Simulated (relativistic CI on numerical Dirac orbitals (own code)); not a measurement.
**Line list: Forbidden lines, Og⁹⁶⁺**

Computed by Dirac-Coulomb-Breit CI, separate exchange-only KLI orbitals for each configuration, model QED (radiative potential, 1s self-energy scaled to tabulated hydrogen-like ionisation energies up to Z = 110 and extrapolated), unscaled Slater integrals (own radial code, finite nucleus).

CI space (outside the closed core [Ne]): 3s2 3p6 3d4, 3s2 3p5 3d5, 3s2 3p4 3d6, 3s 3p6 3d5, 3p6 3d6, 3s2 3p6 3d3 4s, 3s 3p5 3d6, 3s2 3p6 3d3 4p, 3s2 3p6 3d3 4d, 3s2 3p4 3d5 4s, 3s2 3p5 3d4 4s, 3s2 3p6 3d3 4f, 3s2 3p6 3d2 4s2, 3s2 3p4 3d5 4p, 3s2 3p6 3d2 4s 4p, 3s2 3p5 3d4 4p, 3s2 3p6 3d2 4s 4d, 3s2 3p5 3d3 4s2, 3s2 3p6 3d2 4p2, 3s2 3p6 3d3 5s, 3s2 3p6 3d3 5p, 3s2 3p6 3d2 4p 4d, 3s2 3p5 3d3 4s 4p, 3s2 3p6 3d3 5d, 3s 3p6 3d4 4s, 3s2 3p6 3d3 5g, 3s2 3p6 3d3 6s, 3s 3p6 3d3 4s2. Levels of other configurations are missing.

```tsv
λ vac (Å)	Lower	Upper	Type	A (s⁻¹)	gf	Branching (%)
18.681	3s2 3p6 3d4 3F_3 [5]	3s2 3p6 3d4 3F_2 [20]	M1	1.67e+09	4.36e-04	75.9
19.098	3s2 3p6 3d4 1G_4 [3]	3s2 3p6 3d4 3F_3 [16]	M1	1.12e+09	4.27e-04	70.2
19.139	3s2 3p6 3d4 5D_2 [9]	3s2 3p6 3d4 5D_3 [48]	M1	2.96e+09	1.14e-03	55.5
19.285	3s2 3p6 3d4 3H_5 [12]	3s2 3p6 3d4 3H_6 [50]	M1	1.14e+09	8.23e-04	52.7
19.330	3s2 3p6 3d4 1I_6 [14]	3s2 3p6 3d4 3H_6 [50]	M1	1.01e+09	7.38e-04	47.1
19.346	3s2 3p6 3d4 3H_4 [11]	3s2 3p6 3d4 5D_4 [45]	M1	3.38e+09	1.71e-03	69.7
19.351	3s2 3p6 3d4 3P_1 [2]	3s2 3p6 3d4 5D_0 [10]	M1	5.30e+09	2.98e-04	100.0
19.439	3s2 3p6 3d4 5D_3 [13]	3s2 3p6 3d4 5D_3 [48]	M1	1.78e+09	7.05e-04	33.3
19.448	3s2 3p6 3d4 3P_1 [2]	3s2 3p6 3d4 5D_2 [9]	M1	3.47e+09	9.85e-04	81.1
19.449	3s2 3p6 3d4 1D_2 [4]	3s2 3p6 3d4 3D_1 [18]	M1	2.25e+09	3.84e-04	99.8
19.544	3s2 3p6 3d4 5D_3 [13]	3s2 3p6 3d4 5D_4 [45]	M1	1.04e+09	5.37e-04	21.5
19.633	3s2 3p6 3d4 1G_4 [3]	3s2 3p6 3d4 3H_5 [12]	M1	1.23e+09	7.84e-04	99.9
19.686	3s2 3p5 3d5 7P°_4 [24]	3s2 3p5 3d5 7P°_4 [73]	M1	3.86e+09	2.02e-03	2.1
19.745	3s2 3p5 3d5 3P°_2 [7]	3s2 3p5 3d5 3P°_1 [31]	M1	2.46e+09	4.32e-04	2.2
19.791	3s2 3p5 3d5 3I°_7 [28]	3s2 3p5 3d5 5H°_7 [77]	M1	1.66e+09	1.46e-03	3.5
19.827	3s2 3p6 3d4 1G_4 [3]	3s2 3p6 3d4 3H_4 [11]	M1	2.44e+09	1.30e-03	89.7
19.860	3s2 3p6 3d4 3P_0 [1]	3s2 3p6 3d4 3P_1 [2]	M1	2.71e+09	4.82e-04	100.0
20.024	3s2 3p6 3d4 1D_2 [4]	3s2 3p6 3d4 5D_3 [13]	M1	1.12e+09	4.69e-04	41.5
20.184	3s2 3p6 3d4 3F_3 [5]	3s2 3p6 3d4 5D_3 [13]	M1	1.53e+09	6.54e-04	56.9
20.203	3s2 3p5 3d5 3F°_4 [6]	3s2 3p5 3d5 7P°_4 [24]	M1	2.67e+09	1.47e-03	2.0
```

Terms are leading LS components. Brackets give the number of a level in order of energy, since labels repeat. The list gives strong lines, with weight on those to low levels, among the lowest 400 of 9890 levels, so that lines to higher ones, which can be the strongest, are missing. Levels whose partners in the same complex of configurations lie outside the list can be far off, and so can their lines. Rates are taken at the computed energies, electric ones in the length gauge.

At this charge energies of transitions that change n are usually good to better than 1 %, and those within a shell (Δn = 0) to a few per cent.

LS names give the leading component of a level, which can be under half, so a name can repeat, a term be missing and a line seem to break the LS rules.

The run behind this took 27 s of wall time on one thread (processor not recorded).
